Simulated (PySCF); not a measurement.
Ga(F)2(OH)(OH2) (F₂GaH₃O₂), SMILES O.[OH][Ga]([F])[F] (of its parts, which are bonded in the computed structure), neutral, multiplicity 1.

Geometry: PBE0-D3(BJ)/def2-SVP. The structure was generated by enumeration; whether it is a known compound was not checked. Other conformers were not sampled.

Two levels are set side by side: PBE/def2-TZVP (PySCF) and ωB97X/def2-TZVP (PySCF). Same geometry, gas phase. Differences are taken from unrounded values.

```tsv
quantity	ωB97X
orbital gap (eV)	12.97
highest occupied level (eV)	-11.67
lowest empty level (eV)	1.30
dipole moment (D)	3.85
mean polarisability (bohr³)	32.4
```

Q: What does PBE give, and how far is it from ωB97X? (An estimate is asked for; the answer gives what the named calculation found.)

A: 
| quantity | PBE | PBE minus ωB97X |
|---|---|---|
| orbital gap (eV) | 5.55 | -7.43 |
| highest occupied level (eV) | -7.31 | 4.36 |
| lowest empty level (eV) | -1.77 | -3.07 |
| dipole moment (D) | 3.81 | -0.04 |
| mean polarisability (bohr³) | 35.5 | 3.1 |

PBE's occupied levels lie high since its potential decays too fast outside the molecule; exact exchange lowers them and widens the gap. PBE's more diffuse valence density responds more strongly to a field. Differences between two approximate levels are no errors against the true value.

Rough cost on one machine, each run with all the roots and properties that it gave: ωB97X against PBE within a factor of 2.
